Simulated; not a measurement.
`C[O][InH][O]C` + HCl → `C[O][InH][Cl]` + CH₃OH  (ligand exchange at the In–O bond)

Calculated with an electronic-structure code (gas phase, PBE0-D4/def2-TZVP geometries, no zero-point term in ΔE). CCSD(T)/CBS adds triple-zeta CCSD(T) − MP2 to the extrapolated MP2 energy (def2 sets, frozen cores). This one scheme is used for every species. DFT in def2-TZVPP. B3LYP here is the variant with VWN-RPA as its local correlation; programs differ in this. HSE06 is defined as in plane-wave codes. def2 core potentials past Kr. For In outer-core shells are correlated without core-valence functions, which leaves a few kJ/mol of doubt a bond. Each species was taken in one conformer, which may not be the lowest.

| level | ΔE (kcal/mol) | difference from CCSD(T)/CBS |
| --- | --- | --- |
| LDA (SPW92) | -23.0 | 0.3 |
| PBE-D4 | -23.4 | -0.1 |
| revPBE-D4 | -23.0 | 0.3 |
| BLYP-D4 | -22.2 | 1.1 |
| r2SCAN-D4 | -24.3 | -1.0 |
| B97M-V | -24.5 | -1.2 |
| PBE0-D4 | -25.5 | -2.2 |
| B3LYP-D4 | -24.0 | -0.7 |
| r2SCANh-D4 | -25.0 | -1.7 |
| r2SCAN0-D4 | -26.0 | -2.7 |
| HSE06-D4 | -25.6 | -2.3 |
| BHLYP-D4 | -26.1 | -2.8 |
| ωB97X-V | -24.3 | -1.0 |
| ωB97M-V | -24.7 | -1.4 |
| B2PLYP | -23.8 | -0.5 |
| PBE-QIDH | -25.5 | -2.2 |
| PBE | -23.8 | -0.5 |
| revPBE | -24.1 | -0.8 |
| BLYP | -22.9 | 0.4 |
| r2SCAN | -24.4 | -1.1 |
| PBE0 | -25.8 | -2.5 |
| B3LYP | -24.6 | -1.3 |
| r2SCANh | -25.1 | -1.8 |
| r2SCAN0 | -26.1 | -2.8 |
| HSE06 | -25.9 | -2.6 |
| BHLYP | -26.5 | -3.2 |
| CAM-B3LYP | -24.1 | -0.8 |
| LC-ωPBE | -24.3 | -1.0 |
| HF/def2-SVP | -29.5 | -6.2 |
| MP2/def2-SVP | -23.0 | 0.3 |
| CCSD/def2-SVP | -23.7 | -0.4 |
| CCSD(T)/def2-SVP | -23.0 | 0.3 |
| MP2/def2-TZVPP | -23.3 | 0.0 |
| SCS-MP2/def2-TZVPP | -23.2 | 0.1 |
| CCSD/def2-TZVPP | -23.7 | -0.4 |
| HF/def2-QZVPP | -28.6 | -5.3 |
| MP2/def2-QZVPP | -23.4 | -0.1 |
| SCS-MP2/def2-QZVPP | -23.4 | -0.1 |
| MP2/CBS(def2) | -23.6 | -0.3 |
| CCSD/CBS(def2) | -24.1 | -0.8 |
| CCSD(T)/CBS | -23.3 | 0 |

Largest T1 diagnostic among the species: 0.017.

Leaving LDA and LC-ωPBE aside and taking each functional with its dispersion term where it has one, the values spread over 4.0 kcal/mol, from BHLYP-D4 to BLYP-D4. LDA lies +0.8 kcal/mol from PBE without D4. From r2SCAN to r2SCAN0 (25 % exact exchange), in def2-TZVPP and without D4, ΔE moves by −1.7 kcal/mol. In def2-TZVPP, CCSD(T) changes the Hartree–Fock value by +5.9 kcal/mol (the triples alone add +0.8 kcal/mol) and MP2 changes it by +5.6 kcal/mol.

CCSD(T)/CBS has its own doubt, a few kJ/mol and more with outer-core shells, so smaller differences from it don't rank the levels.

Wall-clock times of runs on species here (2 to 12 atoms): revPBE-D4/def2-TZVPP single point (4 runs), 0.2 to 2.8 s each; BHLYP-D4/def2-TZVPP single point (4 runs), 0.25 to 4.4 s each; B3LYP-D4/def2-TZVPP single point (4 runs), 0.25 to 6.5 s each; wB97X-V/def2-TZVPP single point (4 runs), 0.6 to 11 s each; PBE0-D4/def2-TZVP relaxation (4 runs), 0.65 s to 2.6 min each; PBE0-D4/def2-TZVP vibrational analysis (4 runs), 1.5 s to 3.9 min each. They ran on 2 to 4 threads of Arm Neoverse V1 (where recorded). Some hosts were shared, so the times are rough. The program was a development build.
